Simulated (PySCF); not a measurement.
Match the calculated data to a structure.

All candidates are C3H9NSi.

* 13C NMR: chemical shifts (computed TMS as zero) by class: 35.0 (1 C), -1.0 (2 C) ppm [GIAO PBE0/pcSseg-1]
* Rotational structure: rotational constants A, B, C: 9.718, 2.275, 2.196 GHz [GFN2-xTB]
* Dipole: 1.40 D [wB97X-D/def2-SVPD]
* Triplet: lowest triplet excitation (Tamm–Dancoff): 5.28 eV [TDA wB97X-D/def2-SVPD]
* 1H NMR: chemical shifts (computed TMS as zero) by class: 4.06 (1 H), 2.86 (3 H), 0.74 (2 H), 0.45 (1 H), 0.27 (2 H) ppm [GIAO PBE0/pcSseg-1]
* UV, first state: lowest singlet excitation: 6.17 eV (201 nm, f = 0.011) [TDDFT wB97X-D/def2-SVPD]

Gas-phase values; electronic properties from PySCF, density fitting. Levels stand in brackets. The structure is a single GFN2-xTB conformer in the gas phase; no vibrational or solvent corrections. NMR values are class means; diastereotopic atoms form classes of their own.

Question: Which candidate is it?
A. `CN[SiH]1CC1`
B. `CC(C)=N[SiH3]`
C. `CC/C=N/[SiH3]`
D. `C=N[SiH](C)C`

Answer: A. It is `CN[SiH]1CC1`. Numbering: `[CH3:1][NH:2][SiH:3]1[CH2:4][CH2:5]1`. Its formula, C3H9NSi, gives 1 degree of unsaturation: 1 ring and 0 π bonds in the structure found. 3 carbons fall into 2 classes; from least to most shielded: N-methyl carbon [C1] (35.0 ppm), ring sp3 carbon bound to silicon [C4/C5] (-1.0 ppm, 2 C, up to 2.9 ppm apart in this geometry). Hydrogen classes from least to most shielded: 1 H on an SiH silicon, Si3 (4.06 ppm), 3 H on an N-methyl carbon, C1 (2.86 ppm), 2 H on 2 like atoms (sp3 carbon bound to silicon), C4/C5 (0.74 ppm), 1 H on a silicon-bound nitrogen, N2 (0.45 ppm), 2 H on 2 like atoms (sp3 carbon bound to silicon), C4/C5 (0.27 ppm). The optimised geometry has point group C1 and is an asymmetric top.

The others, at the same levels:
- `CC/C=N/[SiH3]` fails: it has 3 carbon classes against 2; its computed 13C shifts are 183.8 (1 C), 41.8 (1 C), 11.9 (1 C) ppm, 1H shifts are 8.66 (1 H), 4.96 (3 H), 2.34 (2 H), 1.18 (3 H) ppm and lowest singlet excitation is 4.29 eV (289 nm, f = 0.000) (against 6.17 eV).
- `CC(C)=N[SiH3]` fails: it has 3 carbon classes against 2; its computed 13C shifts are 184.0 (1 C), 34.6 (1 C), 27.5 (1 C) ppm, 1H shifts are 5.04 (3 H), 2.12 (3 H), 2.00 (3 H) ppm and lowest singlet excitation is 4.40 eV (282 nm, f = 0.000) (against 6.17 eV).
- `C=N[SiH](C)C` fails: its computed 13C shifts are 169.4 (1 C), -0.5 (2 C) ppm, 1H shifts are 8.77 (1 H), 8.62 (1 H), 5.13 (1 H), 0.24 (6 H) ppm and lowest singlet excitation is 4.06 eV (306 nm, f = 0.000) (against 6.17 eV).

Each candidate is one conformer, not necessarily the lowest. The conformers computed, where there is a choice (atom-mapped SMILES and torsion angles):
- `[CH3:1][NH:2][SiH:3]1[CH2:4][CH2:5]1`: C1–N2–Si3–C4 95°
- `[CH3:1][CH2:2]/[CH:3]=[N:4]/[SiH3:5]`: C1–C2–C3–N4 -129°
- `[CH2:1]=[N:2][SiH:3]([CH3:4])[CH3:5]`: C1–N2–Si3–C4 -123°

Wall times with 14 atoms in the input: PBE0/pcSseg-1 NMR shielding (4 runs), 8.9 to 41 s each; TDDFT wB97X-D/def2-SVPD (4 runs), 30 to 60 s each. They ran on one thread of Arm Neoverse V1 or Intel Xeon at 2.5 GHz (where recorded). The times give a sense of scale, and aren't a controlled comparison. Some hosts were shared with other jobs.
